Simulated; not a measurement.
The numbers below are computed, except where a source is named.
Mo2+, configuration [Ar] 3d10 4s2 4p5 4d4 4f1 (not the ground configuration). Level of theory: scalar-relativistic Kohn-Sham, r2SCAN, spin-unpolarised, spherical densities, finite nucleus; meta-GGA in the generalised Kohn-Sham scheme; Fermi nuclear charge, rms radius 4.4091 fm (a radial shooting solver on a logarithmic mesh with Libxc functionals).

Unscreened Slater integrals over Kohn-Sham orbitals (eV). Empty in this configuration: 5s.

integral,value
"F0(4f,4f)",4.5554
"F2(4f,4f)",2.3588
"F4(4f,4f)",1.5330
"F6(4f,4f)",1.1208
"F0(4f,4d)",5.9125
"F2(4f,4d)",1.2096
"F4(4f,4d)",0.53156
"G1(4f,4d)",0.81584
"G3(4f,4d)",0.46698
"G5(4f,4d)",0.31904
"F0(4f,4p)",5.9689
"F2(4f,4p)",0.82706
"G2(4f,4p)",0.28495
"G4(4f,4p)",0.18501
"F0(4f,4s)",5.9801
"G3(4f,4s)",0.17105
"F0(4f,5s)",5.6234
"G3(4f,5s)",1.2922
"F0(4d,4d)",15.523
"F2(4d,4d)",7.8564
"F4(4d,4d)",5.1578
"F0(4d,4p)",17.435
"F2(4d,4p)",8.6151
"G1(4d,4p)",10.743
"G3(4d,4p)",6.5773
"F0(4d,4s)",18.001
"G2(4d,4s)",7.7668
"F0(4d,5s)",10.463
"G2(4d,5s)",2.0017
"F0(4p,4p)",20.301
"F2(4p,4p)",10.723
"F0(4p,4s)",21.231
"G1(4p,4s)",14.445
"F0(4p,5s)",10.921
"G1(4p,5s)",0.85575
"F0(4s,4s)",22.324
"F0(4s,5s)",11.049
"G0(4s,5s)",0.56418
"F0(5s,5s)",8.7794

Derived for the open shells (J is the average intra-shell exchange parameter used in DFT+U). 4p: J = F2/5 = 2.145 eV. 4d: Racah B = F2/49 - 5 F4/441 = 0.1019 eV, C = 35 F4/441 = 0.4094 eV, C/B = 4.02, F4/F2 = 0.657, J = (F2 + F4)/14 = 0.9296 eV. 4f: F4/F2 = 0.650, F6/F2 = 0.475, J = (286 F2 + 195 F4 + 250 F6)/6435 = 0.1948 eV.

Time and hardware: the run behind this took 0.11 s of wall time on one thread (processor not recorded).
